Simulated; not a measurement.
The francium ion Fr3+, 84 electrons, occupied as [Hg] 6p4.

Calculated with a radial shooting solver on a logarithmic mesh with Libxc functionals: Dirac Kohn-Sham, PBE, spin-unpolarised, spherical densities, point nucleus; open shells fill j = l - 1/2 first.

Energy parts (eV):
| part | energy |
|---|---|
| total | -661964.27 |
| kinetic | 789920.11 |
| electron-nucleus | -1688719.35 |
| Hartree | 248594.73 |
| exchange-correlation | -11759.76 |

Orbitals (lengths in bohr, moments of r in powers of bohr; r(max) is where P^2 peaks):
orbital  occ.  eigenvalue (eV)    r(max)      <r^2>  small-component weight
1s1/2       2        -101239.3  0.008939  0.0003051                1.12e-01
2s1/2       2        -18523.55   0.05273   0.004539                2.61e-02
2p1/2       2        -17825.25   0.03815   0.003164                2.62e-02
2p3/2       4        -14915.00   0.04646   0.004337                2.26e-02
3s1/2       2        -4588.899    0.1485    0.02936                8.88e-03
3p1/2       2        -4273.089    0.1380    0.02654                8.83e-03
3p3/2       4        -3612.687    0.1546    0.03276                7.78e-03
3d3/2       4        -3104.214    0.1195    0.02477                7.67e-03
3d5/2       6        -2966.670    0.1239    0.02644                7.40e-03
4s1/2       2        -1130.843    0.3321     0.1383                3.14e-03
4p1/2       2        -991.2857    0.3287     0.1391                3.04e-03
4p3/2       4        -824.2187    0.3617     0.1684                2.64e-03
4d3/2       4        -599.5574    0.3509     0.1710                2.43e-03
4d5/2       6        -568.4884    0.3606     0.1806                2.33e-03
4f5/2       6        -274.8251    0.3122     0.1838                1.98e-03
4f7/2       8        -267.2051    0.3165     0.1891                1.94e-03
5s1/2       2        -248.1666    0.7048     0.6297                9.33e-04
5p1/2       2        -196.9859    0.7312     0.6997                8.43e-04
5p3/2       4        -161.1687    0.8043     0.8530                7.11e-04
5d3/2       4         -87.4366    0.8928      1.170                5.26e-04
5d5/2       6         -82.4420    0.9186      1.245                4.98e-04
6s1/2       2         -54.0606     1.564      3.273                2.06e-04
6p1/2       2         -40.4920     1.735      4.174                1.61e-04
6p3/2       2         -35.0237     1.927      5.132                1.32e-04

The highest occupied level is 6p3/2 at -35.024 eV. The density falls to 0.001 e/bohr^3 at r = 3.74 bohr. For comparison, the ionisation energy in NIST's Atomic Spectra Database is 39 eV (theoretical). In exact Kohn-Sham theory the highest level is minus the ionisation energy, but local and semilocal functionals leave it too shallow, through self-interaction and a potential that decays too fast; potentials with the right tail come closer. Summed over all electrons, <r^2> = 49.53 bohr^2, which gives a Langevin (diamagnetic) susceptibility term of -39.2 x 10^-6 cm^3/mol.

Beside tabulated values, note that spin-unpolarised runs miss the spin-polarisation part of the exchange energy of open shells.

Time and hardware: the calculation behind this took 0.15 s of wall time on one thread (processor not recorded).
